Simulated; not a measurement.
Species: Sg+. Configuration: [Rn] 5f14 6d3.75 7s1.25 (fractional occupations, a model configuration). Method: scalar-relativistic Kohn-Sham, PBEsol, spin-unpolarised, spherical densities, finite nucleus; Fermi nuclear charge, rms radius 5.97 fm (estimated from 0.836 A^(1/3) + 0.57 fm); computed with a radial shooting solver on a logarithmic mesh with Libxc functionals.

Radial electron density D(r) = 4 pi r^2 rho(r):

```
   r/bohr * D(r) (the largest magnitude, 217, reaches the edge; | marks zero)
0.0004731 |    *
0.0005551 |     *
0.0006463 |       *
0.0007584 |        *
0.0008829 |          *
 0.001036 |            *
 0.001206 |              *
 0.001416 |                 *
 0.001648 |                   *
 0.001934 |                      *
 0.002251 |                         *
 0.002642 |                             *
 0.003076 |                                *
 0.003609 |                                   *
 0.004235 |                                     *
 0.004931 |                                       *
 0.005786 |                                        *
 0.006736 |                                        *
 0.007905 |                                       *
 0.009203 |                                     *
   0.0108 |                                   *
  0.01257 |                                  *
  0.01475 |                                  *
  0.01718 |                                    *
  0.02016 |                                        *
  0.02346 |                                              *
  0.02754 |                                                   *
  0.03231 |                                                      *
  0.03762 |                                                     *
  0.04415 |                                                  *
  0.05139 |                                             *
  0.06031 |                                           *
  0.07021 |                                             *
  0.08239 |                                                  *
  0.09592 |                                                      *
   0.1126 |                                                   *
    0.131 |                                           *
   0.1538 |                                    *
   0.1805 |                                    *
   0.2101 |                                       *
   0.2465 |                                        *
    0.287 |                                  *
   0.3368 |                       *
   0.3921 |                 *
   0.4601 |               *
   0.5357 |               *
   0.6286 |              *
   0.7318 |           *
   0.8588 |        *
   0.9997 |      *
    1.173 |    *
    1.377 |  *
    1.603 | *
    1.881 |*
     2.19 |*
     2.57 |*
    2.991 *
     3.51 *
    4.087 *
    4.796 *
    5.583 *
    6.552 *
    7.627 *
    8.951 *
```

D(r) has 5 maxima, at r = 0.00617, 0.0342, 0.0982, 0.233, 0.536 bohr, and minima at 0.0136, 0.0603, 0.168, 0.456 bohr, inside which lie 1.80, 10.60, 30.23, 63.06 electrons.

The run behind this took 0.19 s of wall time on one thread (processor not recorded).
